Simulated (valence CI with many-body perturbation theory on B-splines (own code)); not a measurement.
Results of a calculation; reference values are marked as such.
## Ts⁴⁵⁺: what the settings do

Method: valence CI with perturbative core correlation (CI+MBPT): four valence electrons over a frozen Dirac-Fock core [Xe] 4f14, radial functions for each j: 6 s, 6 p, 5 d, 5 f, 1 g, with the one-electron correlation potential Σ1 (screened to all orders), the two-electron term Σ2, the three-electron term Σ3, Breit, model QED; selected single and double excitations, second order for the rest, scaled by the run's own slope (own B-spline code, finite nucleus).

The last digits are not significant, and no measured levels were compared; by estimate large intervals hold to a few tenths of a per cent, small ones and those within an open d or f shell to about a per cent. The list stops below the first excitations out of the core. Only levels of the ground parity were solved; by the run's estimate the other parity begins above the list, which can be wrong where configurations are misplaced. The start configuration was taken from a lighter ion of the sequence.

The reference run has the lowest level (5d3/2^4) J=0 and an ionisation energy of 1816.02 eV. Its largest variational space holds 8056 state functions.

Levels are named by their leading jj configuration (3d3/2^4 stands for four electrons in 3d with j = 3/2), which in mixed levels can hold well under half, so a name can repeat and another be missing. Letters in brackets count levels of one name in rising energy.

Changed runs:
A. Breit term on → off; QED terms on → off; logarithmic knot step 0.27 → 0.2
B. orbitals per symmetry with explicit Σ2 and valence Breit (the others get mean screening factors) 5 → 4; selection threshold (hartree) 2e-08 → 2e-07
C. correlating orbitals by l 3 3 3 3 1 → 5 6 1 2 2; highest l with Σ1, explicit Σ2 and valence Breit (higher l get mean screening factors) 3 → 1
D. start configuration 5d4 → 5s4 (bad on purpose)

Excitation energies of the reference run in cm⁻¹, and shifts in cm⁻¹:

```tsv
Level	Reference	A	B	C
(5d3/2^3 5d5/2) J=1	396981	+4569	+1.6	-3840
(5d3/2^3 5d5/2) J=4	434472	+5243	+8.2	-2299
(5d3/2^3 5d5/2) J=2	443273	+4866	+3.2	-3830
(5d3/2^3 5d5/2) J=3	451373	+4918	+6.6	-3484
(5d3/2^2 5d5/2^2) J=2 [a]	817599	+9135	+12	-7936
(5d3/2^2 5d5/2^2) J=0 [a]	820032	+8995	+21	-8708
(5d3/2^2 5d5/2^2) J=4 [a]	831169	+9678	+17	-6616
(5d3/2^2 5d5/2^2) J=3 [a]	834235	+9415	+15	-7414
(5d3/2^2 5d5/2^2) J=5	847175	+10003	+18	-5597
(5d3/2^2 5d5/2^2) J=6	858553	+10452	+19	-4436
(5d3/2^2 5d5/2^2) J=1	859937	+9253	+14	-8522
(5d3/2^2 5d5/2^2) J=3 [b]	866889	+9547	+17	-7555
Ionisation energy (eV)	1816.02	+1.61	+0.013	-2.93
```

Run D: It gave no result: a shell was given more electrons than it holds. The program said: "a valence shell holds more than 4l+2 electrons".

Time and hardware: 4 of the runs behind this took 32 to 69 s of wall time each, on one thread of Arm Neoverse V1. The hosts were shared with other jobs, which can slow a run.
